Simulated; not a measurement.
Consider the cleavage of the Si–Si bond: `F[Si]([SiH3])([SiH3])Cl` + `CCB(O)S` → `CCB(S)O[SiH3]` + `F[SiH]([SiH3])Cl`.

Gas-phase electronic energies from the program, PBE0-D4/def2-TZVP geometries. CCSD(T)/CBS is the MP2 limit (def2-TZVPP, def2-QZVPP) plus CCSD(T) − MP2 in def2-TZVPP, frozen cores. DFT in def2-TZVPP. One conformer a species, not always the lowest.

| level | ΔE (kcal/mol) |
| --- | --- |
| PBE-D4 | -14.1 |
| PBE0-D4 | -16.3 |
| ωB97X-V | -20.1 |
| B2PLYP | -21.8 |
| MP2/def2-TZVPP | -22.8 |
| CCSD(T)/def2-TZVPP | -21.1 |
| MP2/def2-QZVPP | -22.9 |
| HF/CBS(def2) | -27.8 |

Question: What does CCSD(T)/CBS give? (Estimate.)

Answer: the program gave: -21.0 kcal/mol. The listed levels differ from it by 6.9, 4.7, 0.9, -0.8, -1.8, -0.1, -1.9, -6.8 kcal/mol.

Largest T1 diagnostic among the species: 0.013.

From PBE to PBE0 (25 % exact exchange), in def2-TZVPP and without D4, ΔE moves by −2.2 kcal/mol. In def2-TZVPP, CCSD(T) changes the Hartree–Fock value by +6.0 kcal/mol (the triples alone add +0.9 kcal/mol) and MP2 changes it by +4.3 kcal/mol.

CCSD(T)/CBS has its own doubt, a few kJ/mol and more with outer-core shells, so smaller differences from it don't rank the levels.

Wall times of runs on species here: PBE0-D4/def2-TZVP vibrational analysis (3 runs), 77 s to 3 min each. They ran on 2 to 4 threads of AMD EPYC 9R45 or Arm Neoverse V1 (where recorded). Some shared hosts; development build.
